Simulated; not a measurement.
Breaking the Ga1–I4 bond in GaH2I (SMILES [GaH2][I]) (multiplicity 1 held, fragments rigid). Energies count from the point at 2.512 Å.
Geometry at that point (charge 0, multiplicity 1):
```xyz
4

Ga    -0.821    -1.276     0.215
H     -0.271    -2.265     1.287
H     -2.099    -1.418    -0.666
I      0.525     0.816    -0.138
```

R- and RO- levels are restricted; in cc, def2 and unpolarised 6-31G sets they are followed outwards from rest. U- levels take the lowest unrestricted solution at each point, which mixes spins at long bonds. Active spaces are followed from a long bond inwards. Curves can end on different states.

Correlated levels freeze the cores. Filled d and f shells under p-block atoms count as core.

Codes used: unnamed code (Gaussian basis) for Hartree–Fock, density functionals and correlated methods.  In def2 rows elements past Kr take small-core potentials, without spin–orbit coupling.

```json
[
 {"level": "R-PBE/def2-TZVPP", "energy at R = 8.039 Å (kJ/mol)": "369.3"},
 {"level": "U-PBE/def2-TZVPP", "energy at R = 8.039 Å (kJ/mol)": "332.9"},
 {"level": "R-r2SCAN/def2-TZVPP", "energy at R = 8.039 Å (kJ/mol)": "403.2"},
 {"level": "U-B3LYP/def2-TZVPP", "energy at R = 8.039 Å (kJ/mol)": "330.1"},
 {"level": "R-SCS-MP2/def2-TZVPP", "energy at R = 8.039 Å (kJ/mol)": "424.0"},
 {"level": "U-CCSD/def2-TZVPP", "energy at R = 8.039 Å (kJ/mol)": "340.1"},
 {"level": "R-CCSD(T)/def2-TZVPP", "energy at R = 8.039 Å (kJ/mol)": "49.4"},
 {"level": "CASSCF(6,4)/def2-TZVPP", "energy at R = 8.039 Å (kJ/mol)": "…"},
 {"level": "FIC-MRCISD+Q on CASSCF(6,4)/def2-TZVPP", "energy at R = 8.039 Å (kJ/mol)": "346.8"}
]
```

The R-CCSD(T) value of 49.4 kJ/mol is a failure of restricted coupled cluster, whose curve turns over at long bonds, and not the true energy of breaking the bond.

Question: Complete the blanks.

Answer: 
- CASSCF(6,4)/def2-TZVPP, energy at R = 8.039 Å (kJ/mol): 304.9

Doubts at one or more of the structures used: a restricted determinant that unrestricted orbitals would lower (R-PBE/def2-TZVPP, R-r2SCAN/def2-TZVPP, R-SCS-MP2/def2-TZVPP, R-CCSD(T)/def2-TZVPP); a spin-contaminated determinant (U-PBE/def2-TZVPP, U-B3LYP/def2-TZVPP, U-CCSD/def2-TZVPP); other coupled-cluster roots lie near (R-CCSD(T)/def2-TZVPP); T1 above 0.05 (R-CCSD(T)/def2-TZVPP); active orbitals that take no part (CASSCF(6,4)/def2-TZVPP, FIC-MRCISD+Q on CASSCF(6,4)/def2-TZVPP).

The program is a quantum-chemistry and plane-wave code.
